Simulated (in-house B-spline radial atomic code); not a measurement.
No7+: [Rn] 5f9

Computed with an all-electron radial atomic-structure program (B-spline basis): Dirac-Kohn-Sham LDA VWN5, spherical fractional occupations, Fermi nucleus of rms radius 5.89892 fm.

Screening seen three ways: the hydrogenic charge with the same mean radius, Z_r = [3n² - l(l+1)]/(2<r>), the one with the same energy, Z_e = n√(-2ε), and Slater's rules. Values are occupation-weighted means over j. An effective charge above Z reflects the relativistic contraction of the inner shells.

```csv
shell,electrons,ε (eV),<r> (bohr),Z_r,Z_e,Slater
1s,2,-149480,0.01163,128.97,104.82,101.70
2s,2,-29172,0.04787,125.33,92.61,97.85
2p,6,-23975,0.04585,109.05,83.96,97.85
3s,2,-7680.7,0.1254,107.64,71.28,90.75
3p,6,-6244.2,0.1308,95.55,64.27,90.75
3d,10,-4904.2,0.1216,86.34,56.96,80.85
4s,2,-2149.7,0.2702,88.83,50.28,74.25
4p,6,-1674.2,0.293,78.50,44.37,74.25
4d,10,-1181.2,0.3059,68.65,37.27,62.85
4f,14,-732.71,0.295,61.02,29.35,51.45
5s,2,-584.81,0.5447,68.85,32.78,44.35
5p,6,-427.46,0.6126,59.58,28.03,44.35
5d,10,-258.53,0.7065,48.83,21.80,30.85
6s,2,-164.73,1.135,47.59,20.88,16.60
6p,6,-121.81,1.343,39.45,17.95,16.60
5f,9,-112.49,0.9042,34.84,14.38,21.20
```

The least bound orbital is 5f7/2 at -111.2 eV, while the most diffuse is 6p3/2 (<r> = 1.405 bohr against 0.912 bohr): energy order and size order differ.

Spin-orbit splittings of the orbital energies (j = l + 1/2 above j = l - 1/2 when positive): 2p 6479 eV, 3p 1532 eV, 3d 289.9 eV, 4p 420.2 eV, 4d 73.72 eV, 4f 20.75 eV, 5p 112.4 eV, 5d 16.84 eV, 6p 22.95 eV, 5f 2.987 eV.

For the 1s electron the small component carries 16.3 % of the norm, the zero-frequency Breit interaction raises the level by 738.9 eV, self-energy by 540.7 eV, and vacuum polarisation lowers it by 159.1 eV.

Run time: the calculation behind this needed 2.8 s of wall time on one thread (processor not recorded).
